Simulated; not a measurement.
Reactions of `O[SiH](Br)[O][AlH2]`.

Computed with an electronic-structure code on PBE0-D4/def2-TZVP structures; ΔE is electronic, products minus reactants. CCSD(T)/CBS adds triple-zeta CCSD(T) − MP2 to the extrapolated MP2 energy (def2 sets, frozen cores). This one scheme is used for every species. Functionals use def2-TZVPP. B3LYP here is the variant with VWN-RPA as its local correlation; programs differ in this. For Br outer-core shells are correlated without core-valence functions, which leaves a few kJ/mol of doubt a bond. Scalar relativity is left out up to krypton. Each species was taken in one conformer, which may not be the lowest. Close contacts that the SMILES don't draw, and that count in the energies: Al···F 2.01 Å in `FC[SiH2][NH][AlH2]`.

| reaction | B3LYP-D4 (kJ/mol) | r2SCAN-D4 (kJ/mol) | PBE-D4 (kJ/mol) |
| --- | --- | --- | --- |
| `O[SiH](Br)[O][AlH2]` + `N=C=CO` → `N=C=C[O][AlH2]` + `O[SiH](O)Br` | 22 | 21 | 18 |
| `O[SiH](Br)[O][AlH2]` + `O[SiH3]` → `O[SiH](Br)O[SiH3]` + `[OH][AlH2]` | 5 | 6 | 4 |
| `O[SiH](Br)[O][AlH2]` + H₂O → `O[SiH](O)[O][AlH2]` + HBr | -10 | -9 | -1 |
| `O[SiH](Br)[O][AlH2]` + H₂ → `O[SiH2][O][AlH2]` + HBr | 92 | 98 | 94 |
| `O[SiH](Br)[O][AlH2]` + SiH₄ → `O[SiH]([SiH3])[O][AlH2]` + HBr | 120 | 122 | 108 |
| `O[SiH](Br)[O][AlH2]` → `[OH][AlH2]` + `O[Si]Br` | 258 | 278 | 242 |
| `O[SiH](Br)[O][AlH2]` + H₂ → `[AlH2][O][SiH2]Br` + H₂O | 98 | 103 | 93 |
| `O[SiH](Br)[O][AlH2]` + `N[SiH2]CF` → `FC[SiH2][NH][AlH2]` + `O[SiH](O)Br` | 42 | 31 | 33 |

Question: Give the CCSD(T)/CBS values in the same order. (Estimate.)

Answer: Computed: 23, 5, -5, 95, 125, 272, 95, 34 kJ/mol.

Largest T1 diagnostic: 0.015, for `N=C=C[O][AlH2]`.

Wall times of runs on species here (2 to 12 atoms): PBE-D4/def2-TZVPP single point (18 runs), 0.1 to 8.5 s each; B3LYP-D4/def2-TZVPP single point (18 runs), 0.1 to 11 s each; PBE0-D4/def2-TZVP relaxation (18 runs), 0.15 s to 4.5 min each; PBE0-D4/def2-TZVP vibrational analysis (14 runs), 0.15 s to 3.4 min each. They ran on 2 to 4 threads of various AMD EPYC, Arm Neoverse and Intel Xeon processors (where recorded). Some hosts were shared, so the times are rough. The program was a development build.
